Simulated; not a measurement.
All-electron atom: Pu0.5+ in [Rn] 5f3.5 7s2 7p2 (fractional occupations, a model configuration). Method: scalar-relativistic Kohn-Sham, PBE, spin-unpolarised, spherical densities, finite nucleus; Fermi nuclear charge, rms radius 5.8948 fm; computed with a radial shooting solver on a logarithmic mesh with Libxc functionals.

X-ray form factor f0, the Fourier transform of the density (f0(0) = 93.5):

| sin(theta)/lambda (1/angstrom) | f0 (electrons) |
|---|---|
| 0.05 | 91.584 |
| 0.1 | 87.357 |
| 0.15 | 82.836 |
| 0.2 | 78.527 |
| 0.25 | 74.330 |
| 0.3 | 70.241 |
| 0.4 | 62.785 |
| 0.5 | 56.559 |
| 0.6 | 51.340 |
| 0.8 | 42.892 |
| 1 | 36.382 |
| 1.25 | 30.126 |
| 1.5 | 25.168 |
| 2 | 18.215 |

The calculation behind this needed 0.2 s (wall time) on one thread (processor not recorded).
